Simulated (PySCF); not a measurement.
Calculation: PBE-D3(BJ)/def2-TZVP // PBE-D3(BJ)/def2-SVP in PySCF 2.14.0. Isolated molecules, 0 K electronic values unless said otherwise. One relaxed conformer stands for a flexible species; it need not be the lowest. 

Reference species (SMILES): `n1c2cc(cc(B)c2ccc1)B` (neutral, multiplicity 1).

- HOMO–LUMO gap = 2.62 eV
- LUMO = -3.65 eV

Changed species: `Bc1ccc2ncc(B)cc2c1`.

Question: Give the shifts of the HOMO–LUMO gap and LUMO.

Answer: the HOMO–LUMO gap rises by 0.03 eV, to 2.65 eV; the LUMO rises by 0.05 eV, to -3.60 eV.
